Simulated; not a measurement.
Input (PBE/def2-TZVPD):

Input:
```yaml
crystal:
  periodic: [false, false, false]
  atoms:
    - {symbol: Si, position_ang: [-0.55320785, 0.17136907, -0.17273039]}
    - {symbol: F, position_ang: [1.07473403, -0.08299006, 0.27977855]}
    - {symbol: H, position_ang: [-0.70575794, -1.06312497, -1.11161160]}
    - {symbol: H, position_ang: [-1.22193838, -0.58913144, 1.01183005]}
basis:
  gaussian:
    orbitals: def2-TZVPD
hamiltonian:
  xc: {name: PBE}
total_charge: -1
output: {forces: true}
```

End of the output:

```
integrals: 0.02 GiB planned
574 factors; their error is unknown
mean field: 0.21 GiB planned
mean field evaluation 1: about -10610.8974 eV, gradient 8.3e1 eV
mean field evaluation 2: about -10589.0016 eV, gradient 1.5e2 eV
mean field evaluation 4: about -10623.0401 eV, gradient 3.4e0 eV
mean field evaluation 8: about -10623.0717 eV, gradient 7.8e-2 eV
mean field evaluation 16: about -10623.0717 eV, gradient 6.2e-5 eV
mean field -10623.07168681 eV, -390.3906839135 hartree, gradient 6.2e-5 eV, S^2 0.000000; 0 other end points of the search recorded, 0 dependent functions left out
the calculation of the forces begins
reference -10623.07172612 eV, -390.3906853582 hartree; 13, 13 occupied and 88, 88 virtual orbitals, 574 factors
Total energy: -10623.07172612 eV, -390.3906853582 hartree
Atom 0 at    -0.553208     0.171369    -0.172730 Å, force    -0.217536     0.260173    -0.110956 eV/Å
Atom 1 at     1.074734    -0.082990     0.279779 Å, force     0.310395    -0.045699     0.085654 eV/Å
Atom 2 at    -0.705758    -1.063125    -1.111612 Å, force    -0.027549    -0.124574    -0.065019 eV/Å
Atom 3 at    -1.221938    -0.589131     1.011830 Å, force    -0.065310    -0.089900     0.090321 eV/Å
Dipole moment:     0.342092    -0.119431     0.109817 e Å
```
